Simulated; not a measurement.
All-electron atom: Ar V in [He] 2s2 2p5 3s2 3p2 4f1 (not the ground configuration).

All-electron calculation, Dirac Kohn-Sham, PBEsol, spin-unpolarised, spherical densities, finite nucleus; open shells fill j = l - 1/2 first; Fermi nuclear charge, rms radius 3.4274 fm. Program: a radial shooting solver on a logarithmic mesh with Libxc functionals.

Energy parts (hartree):
total: -512.14882
kinetic: 515.49262
electron-nucleus: -1177.28705
Hartree: 176.10592
exchange-correlation: -26.46031

Orbitals (lengths in bohr, moments of r in powers of bohr; r(max) is where P^2 peaks):
orbital	occ.	eigenvalue (hartree)	<r>	r(max)	<r^2>
1s1/2	2	-119.2389	0.08575	0.05611	0.009890
2s1/2	2	-14.82932	0.4047	0.3343	0.1938
2p1/2	2	-12.54821	0.3623	0.2738	0.1622
2p3/2	3	-12.46034	0.3645	0.2756	0.1640
3s1/2	2	-3.49826	1.177	1.057	1.581
3p1/2	2	-2.89332	1.223	1.081	1.729
3p3/2	0	-2.88085	1.228	1.085	1.741
4f5/2	1	-0.70373	3.315	2.965	12.39
4f7/2	0	-0.70369	3.316	2.966	12.40

The highest occupied level is 4f5/2 at -19.149 eV. The configuration is held as typed, so some empty levels lie below it. The density falls to 0.001 e/bohr^3 at r = 4.17 bohr.

Cost: the run behind this took 0.06 s of wall time on one thread (processor not recorded).
